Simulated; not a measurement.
One change: `C[B]([GeH3])[AlH][F]` becomes `C[B]([GeH3])[SeH]`.

PBE0-D4/def2-TZVP geometries, multiplicity 1. Each molecule was computed in one conformer, which needn't be the lowest.

Scalar relativity is left out up to krypton.

```csv
property,`C[B]([GeH3])[AlH][F]`
HOMO–LUMO gap (ωB97M-V/def2-TZVPP) / eV,8.63
HOMO energy (ωB97M-V/def2-TZVPP) / eV,-9.07
HOMO energy (PBE0/def2-TZVPP) / eV,-7.03
HOMO energy (B3LYP/def2-TZVPP) / eV,-6.86
LUMO energy (PBE/def2-TZVPP) / eV,-3.32
LUMO energy (B3LYP/def2-TZVPP) / eV,-2.55
```

(1) What does the change do to each property? (Estimate.)

Results:

(1) The calculation gave: 
| property | `C[B]([GeH3])[SeH]` | shift |
| --- | --- | --- |
| HOMO–LUMO gap (ωB97M-V/def2-TZVPP) / eV | 10.40 | 1.77 |
| HOMO energy (ωB97M-V/def2-TZVPP) / eV | -9.89 | -0.82 |
| HOMO energy (PBE0/def2-TZVPP) / eV | -7.76 | -0.73 |
| HOMO energy (B3LYP/def2-TZVPP) / eV | -7.53 | -0.67 |
| LUMO energy (PBE/def2-TZVPP) / eV | -2.30 | 1.02 |
| LUMO energy (B3LYP/def2-TZVPP) / eV | -1.59 | 0.96 |

With PBE0 the HOMO falls by 0.73 eV and the LUMO rises by 0.96 eV, so the gap widens by about 1.69 eV. PBE moves the HOMO by -0.77 eV and ωB97M-V by -0.82 eV.

B3LYP here is the variant with VWN-RPA as its local correlation; programs differ in this.

Spin–orbit coupling is left out; it splits and shifts lone-pair levels of the heavy atoms by tenths of an eV.

Positive LUMOs are unbound, so they and the gaps depend on the basis.

Wall-clock times of runs on species here (11 to 12 atoms): PBE0-D4/def2-TZVPP single point (2 runs), 4.4 to 6 s each; B97M-V/def2-TZVPP single point, 15 s; wB97M-V/def2-TZVPP single point (2 runs), 17 to 20 s each; PBE0-D4/def2-TZVP relaxation (2 runs), 54 to 72 s each; PBE0-D4/def2-TZVP vibrational analysis, 4.2 min. They ran on 4 threads of Arm Neoverse V1. The hosts were shared, and the program was a development build.
